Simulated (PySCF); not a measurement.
The group X on cyclopropyl-X is varied. Isolated molecules, 0 K electronic values unless said otherwise. One relaxed conformer stands for each flexible species; it need not be the lowest. Strings in code marks are SMILES.

These are B3LYP-D3(BJ)/def2-TZVP (PySCF) values and carry that method's errors. All candidates: neutral, multiplicity 1. B3LYP has the VWN-RPA correlation part, as in Gaussian. Excitations are Tamm–Dancoff values on a coarser integration grid. The basis has no diffuse functions, so Rydberg states are missing or too high.

```
Item                                          Result
-------------------------------------------  -------
HOMO–LUMO gap                                5.96 eV
brightest of the four lowest singlets (TDA)  5.93 eV
T1 excitation (TDA)                          4.62 eV
```

Task: Name which member has these values.
A) `NC1CC1`
B) `[AlH2][CH]1CC1`
C) `CNC1CC1` (C–N–C–C torsion 157°)
D) `C=CC1CC1` (C–C–C–C torsion 145°)

Result: B, `[AlH2][CH]1CC1`. The others give `NC1CC1`: 7.61 eV, 7.49 eV, 6.08 eV; `C=CC1CC1` (C–C–C–C torsion 145°): 6.81 eV, 7.02 eV, 4.30 eV; `CNC1CC1` (C–N–C–C torsion 157°): 7.31 eV, 7.29 eV, 5.91 eV
